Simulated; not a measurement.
## Which isomer of F2GeH3OSi+ gives these data?

These gas-phase data were calculated for one isomer of F2GeH3OSi+ at B3LYP-D3(BJ)/def2-SVP (harmonic, unscaled wavenumbers; equilibrium rotational constants with average atomic masses):

```
rotational constants            : 6.115, 1.249, 1.051 GHz
all wavenumbers above 1500 cm⁻¹ : 3695, 2368, 2330
```

Candidates:

(1) `F[SiH2][OH+][Ge][F]`, a singlet
(2) `F[SiH](F)[OH+][GeH]`, a singlet

**Question.** Which candidate do the data belong to?

**Answer.** Candidate (1). No mode falls between 1900 and 2250 cm⁻¹, where the Ge–H stretch of (2) would stand.

The same quantities for all candidates:

```tsv
	rotational constants (GHz)	wavenumbers above 1500 cm⁻¹	E above the lowest, B3LYP-D3(BJ)/def2-SVP (kcal/mol)
(1)	6.115, 1.249, 1.051	3695, 2368, 2330	0.0
(2)	5.636, 1.089, 0.9993	3727, 2411, 1951	2.7
```

Harmonic stretches to hydrogen usually lie a few per cent above observed fundamentals. Each candidate is one conformer. Programs: an electronic-structure code.

Cost: 4 timed runs behind this (inputs of 8 atoms) took 20 to 52 s of wall time each, on 2 threads of Intel Xeon 6975P-C (Granite Rapids). The hosts were shared, so the times are rough. The program was a development build.
